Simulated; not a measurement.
Consider the redistribution: `[SiH3][CH2][AlH][Br]` + `CO[SiH2]N` → `[CH3][AlH][Br]` + `N[SiH2]OC[SiH3]`.

Calculated with an electronic-structure code (gas phase, PBE0-D4/def2-TZVP geometries, no zero-point term in ΔE). CBS: MP2 limit from def2 TZ/QZ plus the TZ coupled-cluster correction, frozen cores. This one scheme is used for every species. Functionals use def2-TZVPP. B3LYP here is the variant with VWN-RPA as its local correlation; programs differ in this. For Br outer-core shells are correlated without core-valence functions, which leaves a few kJ/mol of doubt a bond. Scalar relativity is left out up to krypton. Each species was taken in one conformer, which may not be the lowest.

Problem. Is it downhill or uphill in electronic energy at CCSD(T)/CBS, and by how much? (An estimate is asked.)

Solution. The program gave: Uphill: ΔE = +0.31 eV.

Problem. What do these levels give: B3LYP-D4, ωB97X-V, B2PLYP, r2SCAN, PBE0, B3LYP, SCS-MP2/def2-TZVPP, HF/def2-QZVPP, MP2/def2-QZVPP, SCS-MP2/def2-QZVPP, HF/CBS(def2), CCSD/CBS(def2)? (Best estimate.)

Solution. Computed: B3LYP-D4 0.27, ωB97X-V 0.28, B2PLYP 0.27, r2SCAN 0.29, PBE0 0.29, B3LYP 0.24, SCS-MP2/def2-TZVPP 0.32, HF/def2-QZVPP 0.29, MP2/def2-QZVPP 0.33, SCS-MP2/def2-QZVPP 0.32, HF/CBS(def2) 0.29, CCSD/CBS(def2) 0.31 eV.

Largest T1 diagnostic among the species: 0.011.

Wall-clock times of runs on species here (7 to 14 atoms): PBE0-D4/def2-TZVPP single point (4 runs), 2 to 3.6 s each on 2 to 4 threads; CCSD(T)/def2-TZVPP single point (4 runs), 3.7 s to 8.6 min each on 2 to 4 threads, plus one NVIDIA H100 GPU for 2 of the runs. They ran on various AMD EPYC and Arm Neoverse processors. The hosts and some GPUs were shared with other jobs. The program was a development build.
